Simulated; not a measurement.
**Nudged elastic band run: B₁₆H₄CN₁₆**

Input:

```yaml
crystal:
  lattice:
    - [10.04, 0.0, 0.0]
    - [-5.02, 8.694895, 0.0]
    - [0.0, 0.0, 11.0]
  atoms:
    - { symbol: B, position: [0.00070207, 0.00051469, 0.06445892] }
    - { symbol: "N", position: [0.16737308, 0.08385114, 0.06445729] }
    - { symbol: B, position: [0.00071187, 0.2505331, 0.06441396] }
    - { symbol: "N", position: [0.16738064, 0.33385136, 0.06431942] }
    - { symbol: B, position: [0.00070695, 0.50050875, 0.06443119] }
    - { symbol: "N", position: [0.1673781, 0.58386147, 0.06435714] }
    - { symbol: B, position: [0.00071413, 0.75051951, 0.06445506] }
    - { symbol: "N", position: [0.16737616, 0.8338605, 0.06442569] }
    - { symbol: B, position: [0.25070547, 0.00051773, 0.06441173] }
    - { symbol: "N", position: [0.41737372, 0.0838539, 0.06440043] }
    - { symbol: B, position: [0.25070748, 0.2505272, 0.06441083] }
    - { symbol: "N", position: [0.41737876, 0.33385163, 0.0644179] }
    - { symbol: B, position: [0.25069375, 0.50051158, 0.06443317] }
    - { symbol: "N", position: [0.41737645, 0.58385654, 0.06445494] }
    - { symbol: B, position: [0.2507025, 0.75051551, 0.06442262] }
    - { symbol: "N", position: [0.41737628, 0.83385617, 0.0644558] }
    - { symbol: B, position: [0.50071062, 0.00052106, 0.06440743] }
    - { symbol: "N", position: [0.66736708, 0.08384858, 0.0644138] }
    - { symbol: B, position: [0.50070787, 0.25052414, 0.06440304] }
    - { symbol: "N", position: [0.66737196, 0.33385378, 0.06444823] }
    - { symbol: B, position: [0.50069948, 0.50051309, 0.06445123] }
    - { symbol: "N", position: [0.66737149, 0.58385459, 0.0644382] }
    - { symbol: B, position: [0.50071292, 0.75052252, 0.06445258] }
    - { symbol: "N", position: [0.66737797, 0.8338553, 0.06444293] }
    - { symbol: B, position: [0.75070749, 0.00052624, 0.0644587] }
    - { symbol: "N", position: [0.91737447, 0.08385221, 0.06445688] }
    - { symbol: B, position: [0.75071831, 0.25052293, 0.06439229] }
    - { symbol: "N", position: [0.91736318, 0.33384868, 0.06429236] }
    - { symbol: B, position: [0.75070577, 0.50052573, 0.06444673] }
    - { symbol: "N", position: [0.91737156, 0.58385381, 0.0644463] }
    - { symbol: B, position: [0.75070671, 0.75051915, 0.06442048] }
    - { symbol: "N", position: [0.91737179, 0.83384987, 0.06444468] }
    - { symbol: C, position: [0.07216122, 0.40764844, 0.42611023] }
    - { symbol: H, position: [0.16700594, 0.51483128, 0.38977573] }
    - { symbol: H, position: [-0.03744107, 0.39415133, 0.39467396] }
    - { symbol: H, position: [0.08332792, 0.31037334, 0.39410947] }
    - { symbol: H, position: [0.07576493, 0.41123796, 0.52560718] }
basis:
  ecutwfc: 420.0
kpoints:
  mp_grid: { grid: [2, 2, 1] }
hamiltonian:
  xc: pbe
scf:
  occupations: { method: fermi_dirac, width: 0.05 }
  lower_state_search: "off"
neb:
  images: 5
  f_tol: 0.03
  initial_path: idpp
  max_iterations: 43
  final_atoms:
    - { symbol: B, position: [-0.0181947, -0.01159463, 0.06264245] }
    - { symbol: "N", position: [0.14828497, 0.0715461, 0.06467287] }
    - { symbol: B, position: [-0.01653437, 0.23864799, 0.076597] }
    - { symbol: "N", position: [0.14701801, 0.3192487, 0.09235231] }
    - { symbol: B, position: [-0.01653201, 0.48912279, 0.07666543] }
    - { symbol: "N", position: [0.14701828, 0.57207762, 0.09247586] }
    - { symbol: B, position: [-0.01819351, 0.73770021, 0.06268721] }
    - { symbol: "N", position: [0.14828583, 0.82103428, 0.06472233] }
    - { symbol: B, position: [0.23112478, -0.01229041, 0.06451651] }
    - { symbol: "N", position: [0.39834249, 0.07132043, 0.06666056] }
    - { symbol: B, position: [0.22893503, 0.23842297, 0.07918166] }
    - { symbol: "N", position: [0.39851394, 0.32180594, 0.07930739] }
    - { symbol: B, position: [0.21801746, 0.48113437, 0.14833457] }
    - { symbol: "N", position: [0.40652926, 0.57540699, 0.12656459] }
    - { symbol: B, position: [0.22893632, 0.73480856, 0.07924446] }
    - { symbol: "N", position: [0.39851277, 0.82100345, 0.07931917] }
    - { symbol: B, position: [0.48186401, -0.01167411, 0.06939692] }
    - { symbol: "N", position: [0.64833849, 0.07136668, 0.0669454] }
    - { symbol: B, position: [0.48186467, 0.23783626, 0.06939996] }
    - { symbol: "N", position: [0.64834008, 0.32127014, 0.06698111] }
    - { symbol: B, position: [0.4847532, 0.4853697, 0.08645494] }
    - { symbol: "N", position: [0.64831898, 0.57093759, 0.06983638] }
    - { symbol: B, position: [0.48475014, 0.74367318, 0.08644358] }
    - { symbol: "N", position: [0.6483124, 0.82167098, 0.06979848] }
    - { symbol: B, position: [0.73282575, -0.01045624, 0.06498149] }
    - { symbol: "N", position: [0.89848841, 0.07146611, 0.0633656] }
    - { symbol: B, position: [0.73300244, 0.23865053, 0.068971] }
    - { symbol: "N", position: [0.89838568, 0.32134407, 0.07631579] }
    - { symbol: B, position: [0.73282992, 0.48758045, 0.0650357] }
    - { symbol: "N", position: [0.89849209, 0.57132573, 0.06344434] }
    - { symbol: B, position: [0.73242627, 0.7383603, 0.06706356] }
    - { symbol: "N", position: [0.89781468, 0.82105668, 0.06126748] }
    - { symbol: C, position: [0.19862281, 0.47135043, 0.29628524] }
    - { symbol: H, position: [0.43920174, 0.59176014, 0.21706662] }
    - { symbol: H, position: [0.07641327, 0.41036195, 0.32243271] }
    - { symbol: H, position: [0.24992247, 0.40807111, 0.33939172] }
    - { symbol: H, position: [0.25014777, 0.58583284, 0.33954121] }
  order_check: true
```

Run as:

```bash
$ dft run input.yaml --threads 2 --pin off --max-ram 5120MiB --backend cpu --events-out ev --progress --plain --runs-dir out
```

Output, in part (warnings, iteration lines):

```
NEB end point (image 0): max|allowed force component| = 9.450e-3 eV/Å (the criterion of neb.relax_end_points is 1.000e-2)
NEB end point (image 6): max|allowed force component| = 1.095e-2 eV/Å (the criterion of neb.relax_end_points is 1.000e-2)
NEB iter   1: max|band force component| = 4.606e0 eV/Å  barrier→ = 5.6827 eV  barrier← = 3.2748 eV  Δτ_max = 0.2000 Å  (52 SCF iters)
NEB iter   2: max|band force component| = 3.618e0 eV/Å  barrier→ = 4.1436 eV  barrier← = 1.7358 eV  Δτ_max = 0.2000 Å  (39 SCF iters)
NEB iter   3: max|band force component| = 3.289e0 eV/Å  barrier→ = 3.2693 eV  barrier← = 0.8614 eV  Δτ_max = 0.2000 Å  (39 SCF iters)
NEB iter   4: max|band force component| = 1.508e1 eV/Å  barrier→ = 4.3413 eV  barrier← = 1.9334 eV  Δτ_max = 0.1057 Å  (38 SCF iters)
NEB iter   5: max|band force component| = 2.866e0 eV/Å  barrier→ = 2.9148 eV  barrier← = 0.5069 eV  Δτ_max = 0.1846 Å  (35 SCF iters)
NEB iter   6: max|band force component| = 1.213e0 eV/Å  barrier→ = 2.7573 eV  barrier← = 0.3494 eV  Δτ_max = 0.2000 Å  (37 SCF iters)
NEB iter   7: max|band force component| = 4.005e-1 eV/Å  barrier→ = 2.6185 eV  barrier← = 0.2107 eV  CI = image 5  Δτ_max = 0.1602 Å  (34 SCF iters)
NEB iter   8: max|band force component| = 6.486e-1 eV/Å  barrier→ = 2.7895 eV  barrier← = 0.3817 eV  CI = image 5  Δτ_max = 0.0799 Å  (35 SCF iters)
[... lines left out ...]
NEB iter  21: max|band force component| = 9.834e-2 eV/Å  barrier→ = 3.0518 eV  barrier← = 0.6439 eV  CI = image 5  Δτ_max = 0.1254 Å  (32 SCF iters)
NEB iter  22: max|band force component| = 5.107e-2 eV/Å  barrier→ = 3.0502 eV  barrier← = 0.6423 eV  CI = image 5  Δτ_max = 0.1457 Å  (30 SCF iters)
NEB iter  23: max|band force component| = 7.111e-2 eV/Å  barrier→ = 3.0500 eV  barrier← = 0.6422 eV  CI = image 5  Δτ_max = 0.0429 Å  (30 SCF iters)
```

The run converged. Neighbouring images differ by up to 2.8 eV, so the band resolves the path poorly. By the program's own check the climbing image is of a kind that is not told: the force calls were inconclusive, a negative curvature could not be distinguished from the path's own, the only one lies far off the path, or fixed occupations may fill a level only in part (lowest curvatures found: -7.71 and 0.25 eV/Å²). Limits of this set-up: slab without dipole correction, no dispersion correction for a molecule that may bind weakly, a typed lattice constant that wasn't relaxed here.

Final band (atoms are numbered from 1 in the order of the input):

| image | path coordinate (Å) | energy (eV) | C33–H34 (Å) | B13–C33 (Å) | N14–H34 (Å) |
| --- | --- | --- | --- | --- | --- |
| 0 | 0.00 | 0.00 | 1.10 | 4.27 | 4.23 |
| 1 | 1.46 | 0.00 | 1.10 | 4.10 | 3.89 |
| 2 | 2.92 | 0.00 | 1.10 | 3.99 | 3.51 |
| 3 | 4.39 | 0.01 | 1.10 | 3.65 | 2.96 |
| 4 | 5.85 | 0.24 | 1.09 | 2.96 | 2.25 |
| 5 | 7.31 | 3.05 | 1.49 | 1.83 | 1.23 |
| 6 | 8.22 | 2.41 | 2.27 | 1.64 | 1.04 |

Time of the run: 36 min on 2 threads of Intel(R) Xeon(R) Platinum 8259CL CPU @ 2.50GHz (Skylake/Cascade Lake), on a shared host, peak memory 2.9 GiB.
